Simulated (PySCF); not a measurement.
States of one metal complex from SC-NEVPT2 in the d shell, PySCF, above the ground state:

```tsv
2S+1	degeneracy	energy / cm⁻¹	f (electric dipole)
2	1	0	–
2	1	397	0
2	1	407	0
4	1	25248	–
4	1	25431	–
4	1	25543	–
4	1	29551	–
4	1	29664	–
4	1	29898	–
2	1	33956	0
2	1	34107	0
2	1	34221	0
```

Problem. Which of these complexes, all computed at model or optimised geometries, gave the data?
A. VF4 (d1, tetrahedral)
B. [Ru(NH3)6]3+ (d5, octahedral)
C. [Cr(OH)6]- (d1, octahedral)
D. [Cu(NCH)2]2+ (d9, linear)

Solution. B. [Ru(NH3)6]3+ (d5, octahedral) has 2Ag (from 2T2g), then 2Ag (from 2T2g) at 397, 2Ag (from 2T2g) at 407 cm⁻¹ (NEVPT2). The others: VF4 (d1, tetrahedral) has 2A1 (from 2E), then 2B1 (from 2E) at 1821, 2E (from 2T2) at 12160 cm⁻¹ (NEVPT2); [Cr(OH)6]- (d1, octahedral) has 2Eg (from 2T2g), then 2Ag (from 2T2g) at 806, 2Eg at 32716 cm⁻¹ (NEVPT2); [Cu(NCH)2]2+ (d9, linear) has 2Σg+, then 2Πg at 5879, 2Δg at 8275 cm⁻¹ (NEVPT2).

The d shell alone is too small an active space for [Ru(NH3)6]3+ (an active orbital has only 0.61 squared overlap with the free ion's shell): its levels, fitted parameters, g values and moments show what this model gives and aren't sound predictions.

The d shell alone is too small an active space for [Cr(OH)6]- (an active orbital has only 0.62 squared overlap with the free ion's shell): its levels, fitted parameters, g values and moments show what this model gives and aren't sound predictions.

On [Ru(NH3)6]3+: NEVPT2 lifts 2Ag (from 2T1g) from 27969 to 33956 cm⁻¹; on the d shell alone it tends to overshoot states that fill the eg-type orbitals. NEVPT2 on the d shell alone tends to put d–d bands too high for such charged or covalently bound ions.

Time and hardware: 4 timed runs behind this (inputs of 5 to 25 atoms) needed 3.7 to 44 s of wall time each, on one thread of Arm Neoverse V1 or Arm Neoverse V2. The hosts were shared with other jobs, which can slow a run.
